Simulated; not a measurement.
All values below come from B3LYP-D3(BJ)/def2-SVP. All species are isolated molecules in the gas phase. B3LYP has the VWN-RPA correlation part, as in Gaussian.  In the def2 sets, heavy atoms carry core potentials.

Reference species: adamantane-like cage (HSn)3(2,2,2-trifluoroethylSn)O6 (neutral, multiplicity 1).

```
Item             Result
-------------  --------
HOMO–LUMO gap   5.70 eV
LUMO           -2.23 eV
```

Changed species: adamantane-like cage (HSn)3(phenylSn)O6 (Y = phenyl; the reference has Y = 2,2,2-trifluoroethyl).

### Question
Give the shifts of the HOMO–LUMO gap and LUMO.

### Answer
the HOMO–LUMO gap drops by 0.24 eV, to 5.46 eV; the LUMO rises by 0.24 eV, to -1.99 eV.
